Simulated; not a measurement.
The input (input.yaml):

```yaml
crystal:
  periodic: [false, false, false]
  atoms:
    - { symbol: C, position_ang: [0.158, 1.2145, -1.7584] }
    - { symbol: C, position_ang: [0.1123, 0.8525, -0.6356] }
    - { symbol: B, position_ang: [0.0915, 0.3414, 0.7963] }
    - { symbol: P, position_ang: [0.4417, -1.5298, 1.1697] }
    - { symbol: H, position_ang: [0.1058, 1.607, -2.7849] }
    - { symbol: H, position_ang: [0.0312, 1.1191, 1.705] }
    - { symbol: H, position_ang: [-0.80788, 1.21461, -0.17708] }
    - { symbol: H, position_ang: [-0.9569, -1.7026, 1.6359] }
basis:
  gaussian: { orbitals: STO-3G }
hamiltonian:
  xc: b3lyp
relax:
  f_tol: 0.02
  max_steps: 50
```

Run as:

```bash
$ dft run input.yaml --threads 1 --pin off --max-ram 2048MiB --backend cpu --events-out ev --progress --plain --runs-dir out
```

Hardware: 1 thread of Arm Neoverse V1, with other jobs on the host.

Problem. Roughly how long does this run take, and how much memory?

Solution. 32 s, with a peak of 0.11 GiB, for 22 ionic steps.
